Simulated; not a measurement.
Consider the ligand exchange at the Si–I bond: `C[SiH](C)I` + `[NH2][GaH2]` → `C[SiH](C)[NH][GaH2]` + HI.

Program: an electronic-structure code. Geometries: PBE0-D4/def2-TZVP. ΔE: electronic, gas phase. CBS: MP2 limit from def2 TZ/QZ plus the TZ coupled-cluster correction, frozen cores. Elements past krypton have def2 core potentials. For Ga, I outer-core shells are correlated without core-valence functions, which leaves a few kJ/mol of doubt a bond. Scalar relativity is left out up to krypton. Each species was taken in one conformer, which may not be the lowest.

| species | CCSD(T)/CBS(def2) energy (Eh) |
| --- | --- |
| `C[SiH](C)I` | -666.90817 |
| `[NH2][GaH2]` | -1981.05479 |
| `C[SiH](C)[NH][GaH2]` | -2349.91257 |
| HI | -298.03592 |

Task: Work out ΔE.

Result: ΔE = (-2349.91257) + (-298.03592) − (-666.90817) − (-1981.05479) = 0.01447 Eh = +38.0 kJ/mol.

Task: What do rigid-rotor, harmonic-oscillator terms from PBE0-D4/def2-TZVP frequencies (298.15 K, 1 bar) make of the CCSD(T)/CBS value? (An estimate is asked.)

Result: The calculation gave: ΔZPE = -11.5 kJ/mol, ΔH = +28.2 kJ/mol, ΔS = -13 J/(mol·K), ΔG = +32.0 kJ/mol. Modes under 50 cm⁻¹ make the entropy rough.

Largest T1 diagnostic among the species: 0.014.

At CCSD(T), def2-SVP lies −11.3 kJ/mol from the extrapolated value and def2-TZVPP −10.1 kJ/mol. The D4 term adds −5.8 kJ/mol with B3LYP and −3.5 kJ/mol with PBE0; it sums over pairs of atoms, weighted by their polarisabilities, and B3LYP, whose exchange is more repulsive, gets the larger term.

B3LYP here is the variant with VWN-RPA as its local correlation; programs differ in this.

Wall times of runs on species here (2 to 15 atoms): PBE0-D4/def2-TZVPP single point (4 runs), 0.35 to 6 s each on 2 to 4 threads, plus one NVIDIA H100 GPU for one of the runs; PBE0-D4/def2-TZVP vibrational analysis (4 runs), 3.6 s to 4.5 min each on 2 to 4 threads, plus one NVIDIA H100 GPU for one of the runs. They ran on various AMD EPYC and Arm Neoverse processors (where recorded). Some hosts and some GPUs were shared with other jobs. The program was a development build.
